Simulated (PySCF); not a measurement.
C2H8B3N3O2.
SMILES with atom numbers: `[CH3:1][C:2](=[O:3])[B:4]1[NH:5][BH:6][N:7]([OH:8])[BH:9][NH:10]1` (hydrogens: H11, H12, H13 on C1; H14 on N5; H15 on B6; H16 on O8; H17 on B9; H18 on N10)

Theory: PySCF 2.14.0, PBE0-D3(BJ)/def2-SVP geometry optimisation, gas phase.

List the bond lengths, angles and torsions at this level.

```json
{"bond": "C1–C2", "length (Å)": "1.508", "order": "single"}
{"bond": "C2=O3", "length (Å)": "1.218", "order": "double"}
{"bond": "C2–B4", "length (Å)": "1.611", "order": "single"}
{"bond": "B4–N5, B4–N10", "length (Å)": "1.421", "order": "single"}
{"bond": "N5–B6", "length (Å)": "1.419", "order": "single"}
{"bond": "B6–N7, N7–B9", "length (Å)": "1.426", "order": "single"}
{"bond": "N7–O8", "length (Å)": "1.388", "order": "single"}
{"bond": "B9–N10", "length (Å)": "1.431", "order": "single"}
{"bond": "C1–H11, C1–H12, C1–H13", "length (Å)": "1.101", "order": "single"}
{"bond": "N5–H14, N10–H18", "length (Å)": "1.014", "order": "single"}
{"bond": "B6–H15, B9–H17", "length (Å)": "1.207", "order": "single"}
{"bond": "O8–H16", "length (Å)": "0.966", "order": "single"}
```

Bonds in one row agree within 0.01 Å and their mean is given. Orders are formal, as drawn. A selection of angles:
```json
{"angle": "C1–C2–O3", "degrees": "121.0"}
{"angle": "C1–C2–B4", "degrees": "121.0"}
{"angle": "O3–C2–B4", "degrees": "118.0"}
{"angle": "C2–B4–N5", "degrees": "116.8"}
{"angle": "C2–B4–N10", "degrees": "125.2"}
{"angle": "N5–B4–N10", "degrees": "118.0"}
{"angle": "B4–N5–B6", "degrees": "122.5"}
{"angle": "N5–B6–N7", "degrees": "117.2"}
{"angle": "B6–N7–O8", "degrees": "120.3"}
{"angle": "B6–N7–B9", "degrees": "123.4"}
{"angle": "O8–N7–B9", "degrees": "116.3"}
{"angle": "N7–B9–N10", "degrees": "116.4"}
{"angle": "B4–N10–B9", "degrees": "122.6"}
{"angle": "H14–N5–B4", "degrees": "115.8"}
{"angle": "H14–N5–B6", "degrees": "121.7"}
{"angle": "H16–O8–N7", "degrees": "104.8"}
{"angle": "H18–N10–B9", "degrees": "117.5"}
```

Torsions: C1–C2–B4–N5 180° (antiperiplanar); C2–B4–N5–B6 180° (antiperiplanar); B4–N5–B6–N7 0° (synperiplanar); N5–B6–N7–O8 180° (antiperiplanar); B6–N7–B9–N10 0° (synperiplanar); N7–B9–N10–B4 0° (synperiplanar); C2–B4–N10–B9 180° (antiperiplanar); H16–O8–N7–B6 -2° (synperiplanar).

O8 (hydroxyl oxygen) is bent (angle 104.8°). B6 (three-coordinate boron) is planar (angles 123.4°, 119.4° and 117.2°, sum 360.0°, 0.00 Å off the plane of its three neighbours). N5 (boron-bound nitrogen) is planar (angles 122.5°, 121.7° and 115.8°, sum 360.0°, 0.00 Å off the plane of its three neighbours). N7 (hydroxylamine nitrogen) is planar (angles 123.4°, 120.3° and 116.3°, sum 360.0°, 0.00 Å off the plane of its three neighbours). The 6-membered ring B4–N5–B6–N7–B9–N10 has internal angles of 116.4° to 123.4°; it is planar, 0.00 Å rms from its mean plane, widest ring torsion 0°. The 10 heavy atoms lie in one plane (0.003 Å rms). B4 (three-coordinate boron) is planar (angles 125.2°, 118.0° and 116.8°, sum 360.0°, 0.00 Å off the plane of its three neighbours).

No PBE0-D3(BJ)/def2-SVP frequencies stand behind this structure, so it isn't proved a minimum. One conformer, not necessarily the lowest (C1–C2–B4–N5 180°, B6–N7–O8–H -2°).

The PBE0-D3(BJ)/def2-SVP geometry optimisation behind this (18 atoms in its input) took 2.1 min of wall time on one thread of Intel Xeon Platinum 8488C, with a peak memory of 0.82 GiB. The host was shared with other jobs.
